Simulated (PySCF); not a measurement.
Compound: C4H4BF3.
Z-matrix (Å and degrees, GFN2-xTB geometry), rows numbered from 1:
```
F 
C   1  1.3488
C   2  1.3049  1  122.05
C   3  1.4501  2  150.30  1   179.21
C   3  1.4859  2  146.67  1     0.41
B   5  1.5531  3  119.47  4  -108.93
F   6  1.3189  5  122.65  3    40.70
F   6  1.3173  5  122.94  3  -140.59
H   2  1.0802  1  112.07  3  -179.46
H   4  1.0802  3  118.78  5  -106.79
H   4  1.0806  3  118.43  5   107.01
H   5  1.0849  3  115.02  4   105.88
```

The closed-shell ground state was solved at several levels (PySCF, density fitting, gas phase, non-relativistic).

| level | basis functions | total energy (Eh) | HOMO (eV) | LUMO (eV) | gap (eV) | dipole (D) |
| --- | --- | --- | --- | --- | --- | --- |
| PBE0/def2-SVPD | 201 | -478.4368 | -7.73 | -0.32 | 7.41 | 2.89 |
| PBE0/pcSseg-1 | 156 | -478.7268 | -7.65 | -0.18 | 7.47 | 2.83 |

(1) What might B3LYP/pcJ-1 (256 basis functions) give for the same quantities?

(2) Over all these levels, which gives the widest orbital gap and which the narrowest?

(3) How far do the dipole and the HOMO energy spread over the levels?

Results:

(1) Total energy -479.2862 Eh, HOMO -7.40 eV, LUMO -0.41 eV, gap 6.99 eV, dipole 2.85 D.

(2) PBE0/pcSseg-1 (global hybrid, 25 % exact exchange) has the widest, 7.47 eV, and B3LYP/pcJ-1 (global hybrid, 20 % exact exchange) the narrowest, 6.99 eV. Functional and basis both differ between the two, so the spread mixes both effects.

(3) The dipole runs from 2.83 to 2.89 D (mean 2.85 D) and the HOMO from -7.73 to -7.40 eV.

One conformer stands for the species.

Wall time of the runs with 12 atoms in the input: PBE0/pcSseg-1 NMR shielding, 16 s on one thread of Arm Neoverse V1; TDDFT PBE0/def2-SVPD, 29 s on one thread of Arm Neoverse V1; B3LYP/pcJ-1 indirect spin-spin coupling, 49 s on one thread (processor not recorded). The times give a sense of scale, and aren't a controlled comparison. Some hosts were shared with other jobs.
